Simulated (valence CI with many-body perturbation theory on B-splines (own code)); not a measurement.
**E1 transitions of Lr²¹⁺**

Method: valence CI with perturbative core correlation (CI+MBPT): four valence electrons over a frozen Dirac-Fock core [Xe] 4f14 5d10, radial functions for each j: 8 s, 8 p, 9 d, 9 f, 6 g, 3 h, 2 i, with the one-electron correlation potential Σ1, the two-electron term Σ2, the three-electron term Σ3, Breit, model QED; selected CI, second order for the rest (own B-spline code, finite nucleus).

No measured levels were compared; by estimate terms of the open shell hold to a few per cent of their energy, and close levels can change places; configurations with another count of f electrons can be misplaced by thousands of cm⁻¹. Core correlation moves these levels by up to 16000 cm⁻¹, and in measured spectra 5 to 20 % of such shifts remained as error; rates that hang on mixing are uncertain with them.

Lines 51 to 100 of 193 in falling wavelength, among levels below 214270 cm⁻¹, chosen from the strongest by gf and those to the six lowest levels. Wavelengths and rates use the calculated energies, so an error of 2000 cm⁻¹ moves a line at 88.46 nm by 1.8 % and its rate by three times that or more. Electric multipoles are in the length gauge, E1 and E2 with the static RPA response of the core. Weak lines are less certain than strong ones. Lines between different terms over intervals too small for the method are left out, as are lines whose strength nearly cancels. Where a level lies close to another of its J and parity, the split of strength between their lines is uncertain. The highest levels of a list are the least certain.

Levels are named by their leading jj configuration (3d3/2^4 stands for four electrons in 3d with j = 3/2), which in mixed levels can hold well under half, so a name can repeat and another be missing. Letters in brackets count levels of one name in rising energy.

```tsv
λ vac (nm)	Upper	Lower	A (s⁻¹)	S (a.u.)
88.46	(5f5/2 5f7/2^2 6s) J=1	(5f7/2^2 6s^2) J=2	1.02e+06	1.04e-03
87.83	(5f5/2^2 5f7/2 6s) J=2 [b]	(5f5/2 5f7/2 6s^2) J=2	5.03e+04	8.42e-05
86.61	(5f5/2^2 5f7/2 6s) J=2 [c]	(5f5/2 5f7/2 6s^2) J=1	3.86e+05	6.19e-04
86.03	(5f5/2^2 5f7/2 6s) J=3 [b]	(5f5/2 5f7/2 6s^2) J=2	3.58e+05	7.88e-04
85.85	(5f5/2 5f7/2^2 6s) J=3 [b]	(5f7/2^2 6s^2) J=2	7.00e+05	1.53e-03
85.78	(5f5/2^2 5f7/2 6s) J=1 [b]	(5f5/2 5f7/2 6s^2) J=1	1.75e+05	1.63e-04
85.52	(5f5/2^2 5f7/2 6s) J=5 [a]	(5f5/2 5f7/2 6s^2) J=5	3.65e+03	1.24e-05
84.76	(5f5/2^2 5f7/2 6s) J=4 [a]	(5f5/2 5f7/2 6s^2) J=3	4.30e+05	1.16e-03
84.61	(5f5/2^2 5f7/2 6s) J=4 [a]	(5f5/2 5f7/2 6s^2) J=4	1.05e+05	2.82e-04
83.97	(5f5/2^2 5f7/2 6s) J=2 [a]	(5f5/2 5f7/2 6s^2) J=3	1.07e+05	1.56e-04
83.96	(5f5/2 5f7/2^2 6s) J=5 [a]	(5f7/2^2 6s^2) J=4	3.04e+05	9.75e-04
83.59	(5f5/2^2 5f7/2 6s) J=4 [d]	(5f7/2^2 6s^2) J=4	8.94e+04	2.32e-04
83.11	(5f5/2^2 5f7/2 6s) J=3 [a]	(5f5/2 5f7/2 6s^2) J=3	4.00e+04	7.94e-05
82.97	(5f5/2^2 5f7/2 6s) J=3 [a]	(5f5/2 5f7/2 6s^2) J=4	3.50e+04	6.91e-05
82.97	(5f5/2^2 5f7/2 6s) J=3 [c]	(5f5/2 5f7/2 6s^2) J=2	7.26e+05	1.43e-03
82.95	(5f5/2 5f7/2^2 6s) J=2 [b]	(5f7/2^2 6s^2) J=2	5.15e+05	7.25e-04
82.31	(5f5/2 5f7/2^2 6s) J=4 [a]	(5f7/2^2 6s^2) J=4	2.00e+05	4.96e-04
82.29	(5f5/2^3 6s) J=5	(5f5/2^2 6s^2) J=4	1.02e+05	3.07e-04
81.30	(5f5/2 5f7/2^2 6s) J=6 [b]	(5f7/2^2 6s^2) J=6	5.97e+05	2.06e-03
81.29	(5f5/2^2 5f7/2 6s) J=5 [b]	(5f5/2 5f7/2 6s^2) J=4	3.22e+05	9.38e-04
81.28	(5f5/2^3 6s) J=1	(5f5/2^2 6s^2) J=2	2.57e+06	2.04e-03
80.70	(5f5/2^2 5f7/2 6s) J=2 [c]	(5f5/2 5f7/2 6s^2) J=2	5.44e+04	7.05e-05
80.17	(5f5/2^2 5f7/2 6s) J=1 [c]	(5f5/2 5f7/2 6s^2) J=1	4.99e+05	3.81e-04
80.17	(5f5/2^2 5f7/2 6s) J=1 [a]	(5f5/2^2 6s^2) J=0	3.12e+05	2.38e-04
79.99	(5f5/2^2 5f7/2 6s) J=4 [a]	(5f5/2 5f7/2 6s^2) J=5	8.60e+02	1.96e-06
79.99	(5f5/2^2 5f7/2 6s) J=1 [b]	(5f5/2 5f7/2 6s^2) J=2	1.70e+06	1.29e-03
79.81	(5f5/2^2 5f7/2 6s) J=2 [d]	(5f5/2 5f7/2 6s^2) J=1	5.75e+04	7.22e-05
78.67	(5f5/2^3 6s) J=2 [a]	(5f5/2^2 6s^2) J=2	1.71e+06	2.06e-03
78.59	(5f5/2^2 5f7/2 6s) J=5 [c]	(5f5/2 5f7/2 6s^2) J=6	2.94e+05	7.75e-04
78.03	(5f5/2^2 5f7/2 6s) J=7 [b]	(5f5/2 5f7/2 6s^2) J=6	4.27e+04	1.50e-04
78.02	(5f5/2^2 5f7/2 6s) J=6 [c]	(5f5/2 5f7/2 6s^2) J=6	1.74e+06	5.30e-03
77.89	(5f5/2 5f7/2^2 6s) J=5 [b]	(5f7/2^2 6s^2) J=6	8.27e+04	2.12e-04
77.62	(5f5/2^2 5f7/2 6s) J=4 [b]	(5f5/2 5f7/2 6s^2) J=3	2.35e+05	4.88e-04
77.50	(5f5/2^2 5f7/2 6s) J=4 [b]	(5f5/2 5f7/2 6s^2) J=4	1.83e+05	3.78e-04
77.38	(5f5/2 5f7/2^2 6s) J=4 [b]	(5f7/2^2 6s^2) J=4	6.99e+05	1.44e-03
77.02	(5f5/2^2 5f7/2 6s) J=5 [b]	(5f5/2 5f7/2 6s^2) J=5	1.57e+05	3.90e-04
76.76	(5f5/2^2 5f7/2 6s) J=3 [d]	(5f5/2 5f7/2 6s^2) J=2	2.02e+05	3.16e-04
76.09	(5f5/2^2 5f7/2 6s) J=2 [b]	(5f5/2 5f7/2 6s^2) J=3	5.80e+03	6.30e-06
75.85	(5f5/2 5f7/2^2 6s) J=4 [c]	(5f7/2^2 6s^2) J=4	4.03e+04	7.81e-05
75.48	(5f5/2^2 5f7/2 6s) J=4 [c]	(5f5/2 5f7/2 6s^2) J=3	4.68e+05	8.94e-04
75.36	(5f5/2^2 5f7/2 6s) J=4 [c]	(5f5/2 5f7/2 6s^2) J=4	6.74e+03	1.28e-05
74.77	(5f5/2^2 5f7/2 6s) J=2 [d]	(5f5/2 5f7/2 6s^2) J=2	5.05e+05	5.21e-04
74.73	(5f5/2^2 5f7/2 6s) J=3 [b]	(5f5/2 5f7/2 6s^2) J=3	9.22e+05	1.33e-03
74.70	(5f5/2 5f7/2^2 6s) J=5 [c]	(5f7/2^2 6s^2) J=6	4.13e+05	9.36e-04
74.62	(5f5/2^2 5f7/2 6s) J=3 [b]	(5f5/2 5f7/2 6s^2) J=4	5.11e+04	7.33e-05
74.17	(5f5/2 5f7/2^2 6s) J=7 [a]	(5f5/2 5f7/2 6s^2) J=6	1.65e+05	5.00e-04
74.12	(5f5/2^3 6s) J=2 [b]	(5f5/2^2 6s^2) J=2	2.10e+03	2.11e-06
73.74	(5f5/2 5f7/2^2 6s) J=3 [b]	(5f7/2^2 6s^2) J=4	1.02e+05	1.42e-04
73.60	(5f5/2^2 5f7/2 6s) J=4 [b]	(5f5/2 5f7/2 6s^2) J=5	6.02e+04	1.07e-04
73.53	(5f5/2^2 5f7/2 6s) J=5 [d]	(5f5/2 5f7/2 6s^2) J=6	1.23e+06	2.66e-03
```

The calculation behind this took 7.6 min of wall time on one thread of Arm Neoverse V1. The host was shared with other jobs.
